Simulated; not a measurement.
# A basis-limit estimate, worked out

An elementary step of CH₁₅NO₃Si₄, singlet (CH₁₂O₃Si₄ ([CH3][Si]([O][SiH3])([O][SiH3])[O][SiH3]) + NH₃ → CH₁₁NO₂Si₃ ([CH3][Si]([NH2])([O][SiH3])[O][SiH3]) + SiH₄O ([OH][SiH3]); bonds formed: Si1–N10, O2–H9; bonds broken: Si1–O2, H9–N10). “Start” is the structure reached by relaxing down from the saddle towards the reactants; PBE0-D4/def2-TZVP structures. The saddle:

Si1  (-0.190, 0.635, 0.849)
O2  (0.824, -0.121, -1.025)
Si3  (1.355, -1.402, -1.852)
O4  (-1.079, 1.399, -0.265)
Si5  (-1.140, 1.312, -1.924)
O6  (-0.359, -0.925, 1.251)
Si7  (-0.999, -2.365, 0.790)
C8  (-0.687, 1.509, 2.422)
H9  (1.800, 0.749, -0.136)
N10  (1.623, 1.155, 0.831)
H11  (1.518, -2.608, -0.976)
H12  (0.445, -1.794, -2.968)
H13  (2.704, -1.135, -2.446)
H14  (0.033, 1.938, -2.579)
H15  (-1.442, -0.039, -2.448)
H16  (-2.316, 2.172, -2.245)
H17  (-2.287, -2.548, 1.509)
H18  (-0.063, -3.445, 1.180)
H19  (-1.255, -2.397, -0.671)
H20  (-0.558, 2.593, 2.348)
H21  (-1.746, 1.326, 2.623)
H22  (-0.125, 1.150, 3.288)
H23  (1.768, 2.156, 0.902)
H24  (2.176, 0.685, 1.541)
(Å)

Program: an electronic-structure code. Basis: def2-TZVPP and def2-QZVPP. Cores are frozen in the correlated methods.

Energies in eV:

| quantity | saddle | start |
| --- | --- | --- |
| Hartree–Fock, triple zeta (X = 3) | -40321.98960 | -40324.38338 |
| Hartree–Fock, quadruple zeta (X = 4) | -40323.45363 | -40325.87008 |
| MP2 correlation, X = 3 | -44.51378 | -43.72698 |
| MP2 correlation, X = 4 | -47.87795 | -47.07067 |
| CCSD(T) correlation, X = 3 | -48.58124 | -47.85411 |

Q: Work out the barrier at the basis limit: extrapolate Hartree–Fock as E(X) = E∞ + A exp(−7.88 √X) and the MP2 correlation as E(X) = E∞ + B X^−2.97 (the exponents that Neese and Valeev fitted for def2-TZVPP and QZVPP), then add CCSD(T) − MP2 in triple zeta.

A: Each step is linear, so take the differences first (saddle − start): Hartree–Fock 2.39378 (X = 3) and 2.41645 (X = 4); MP2 correlation -0.78680 and -0.80728; CCSD(T) correlation -0.72713.
Two points give E∞ = E(4) + w [E(4) − E(3)], with w = 1/(exp(7.88 (2 − √3)) − 1) = 0.1377 for Hartree–Fock and w = 1/((4/3)^2.97 − 1) = 0.7407 for the correlation.
Hartree–Fock: 2.41645 + 0.1377 × 0.02267 = 2.4196 eV.
MP2 correlation: -0.80728 + 0.7407 × (-0.02048) = -0.8224 eV.
CCSD(T) − MP2: -0.72713 − (-0.78680) = 0.0597 eV.
Sum: 2.4196 + (-0.8224) + 0.0597 = 1.6569 eV, or 38.21 kcal/mol. Plain CCSD(T) in triple zeta gives 1.6666 eV, so the larger basis shifts the result by -0.0097 eV.

T1 diagnostic: at most 0.013.

Labels in which every atom is bracketed show which atoms are joined, not bond orders.

For scale, one of the runs: CCSD(T)/def2-TZVPP, 533 basis functions, launched by `dft run in.yaml --threads 4 --pin off --events-out ev --progress --plain --max-ram 66560MiB --backend cuda --devices 0, --max-vram 37GiB`. Time: 3 min of wall clock on 4 CPU threads of an AMD EPYC 7R13 and a share of one NVIDIA H100; the host was shared. Peak host memory: 2.8 GiB.
